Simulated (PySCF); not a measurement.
## Spinor energies of Cf⁵⁴⁺ (californium, charge +54)

Start: [Kr] 4d8; 4d3/2 filled at m_j = -3/2, -1/2, +1/2, +3/2; 4d5/2 filled at m_j = -1/2, +1/2, +3/2, +5/2. Calculated with PySCF 2.14 in an uncontracted even-tempered set (16 s from 8.6 bohr⁻², ratio 2.8; 14 p from 11 bohr⁻², ratio 2.8; 9 d from 11 bohr⁻², ratio 2.8; 3 f from 47 bohr⁻², ratio 3): generalised Hartree-Fock with the X2C-1e Hamiltonian and a Gaussian nucleus; one run each with spin-orbit coupling (SO) switched off, then screened by Boettger's factors.

```
spinor shell  electrons  ε, spin-free (eV)  ε, screened SO (eV)  weight of nominal j (screened SO)  rms radius, screened SO (bohr)
       1s1/2          2          -138668.1            -138547.4                              1.000                          0.0138
       2s1/2          2           -29037.2             -28997.7                              1.000                          0.0561
       2p1/2          2           -24165.7             -28100.3                              1.000                          0.0467
       2p3/2          4           -24165.7             -22836.2                              1.000                          0.0571
       3s1/2          2            -9601.4              -9587.7                              1.000                           0.142
       3p1/2          2            -8241.2              -9183.7                              1.000                           0.135
       3p3/2          4            -8241.2              -7909.2                              1.000                           0.154
       3d3/2          4            -7156.6              -7303.2                              1.000                           0.133
       3d5/2          6            -7156.6              -7049.8                              1.000                           0.138
       4s1/2          2            -4293.9              -4288.8                              1.000                           0.295
       4p1/2          2            -3799.3              -4112.4                              1.000                           0.291
       4p3/2          4            -3799.3              -3686.5                              1.000                           0.328
       4d3/2          4            -3379.6              -3425.7                              0.999                           0.308
       4d5/2          4            -3379.6              -3344.5                              0.999                           0.317
```

| quantity | spin-free | screened SO |
| --- | --- | --- |
| E (hartree) | -30762.34278 | -30897.64646 |
| M_J | 4 | 4 |
| ⟨J²⟩ | 20.000 | 20.001 |
| ⟨L²⟩ | 12.000 | 13.613 |
| ⟨S²⟩ | 2.000 | 1.993 |

Each row is a mean over spinors that exchange with the open shell spreads, by up to 28.479 eV (4p3/2).

Breit and QED terms are absent; they matter most for the inner s and p1/2 levels.

Densities and radii are taken from the X2C orbitals without a picture-change correction, which distorts them close to the nucleus.

Without spin-orbit coupling the j labels of p, d and f shells carry no meaning; the spin-free column gives the mean over the occupied spinors of each nl shell.

Run times: of two timed runs behind this, the shorter needed 9 s of wall time and the longer 18 s, on one thread of Arm Neoverse V1. The hosts were shared with other jobs. Work shared with other runs, such as the integrals, isn't counted.
